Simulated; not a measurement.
The mercury ion Hg4+, configuration [Kr] 4d10 4f14 5s1 5p6 5d9 (not the ground configuration). Calculated with a radial shooting solver on a logarithmic mesh with Libxc functionals: scalar-relativistic Kohn-Sham, PBEsol, spin-polarised, spherical densities, finite nucleus; open shells are filled with parallel spins first (spin-orbit coupling, left out, can overturn this in heavy ions); Fermi nuclear charge, rms radius 5.4648 fm.

Radial electron density D(r) = 4 pi r^2 rho(r):

```
   r/bohr * D(r) (the largest magnitude, 149, reaches the edge; | marks zero)
0.0006267 | *
0.0008291 |  *
 0.001097 |    *
 0.001452 |      *
 0.001921 |         *
 0.002562 |              *
 0.003389 |                   *
 0.004485 |                         *
 0.005934 |                                *
 0.007851 |                                     *
  0.01039 |                                        *
  0.01374 |                                       *
  0.01819 |                                    *
  0.02406 |                                    *
  0.03209 |                                           *
  0.04246 |                                                    *
  0.05618 |                                                      *
  0.07434 |                                              *
  0.09836 |                                           *
   0.1301 |                                                  *
   0.1722 |                                              *
   0.2278 |                              *
   0.3015 |                              *
   0.4021 |                                *
    0.532 |                    *
   0.7039 |         *
   0.9314 |       *
    1.232 |    *
     1.63 | *
    2.157 |*
    2.854 *
    3.777 *
```

D(r) has 4 maxima, at r = 0.0110, 0.0515, 0.142, 0.368 bohr, and minima at 0.0213, 0.0915, 0.261 bohr, inside which lie 1.88, 11.01, 30.05 electrons.

The run behind this needed 0.42 s of wall time on one thread (processor not recorded).
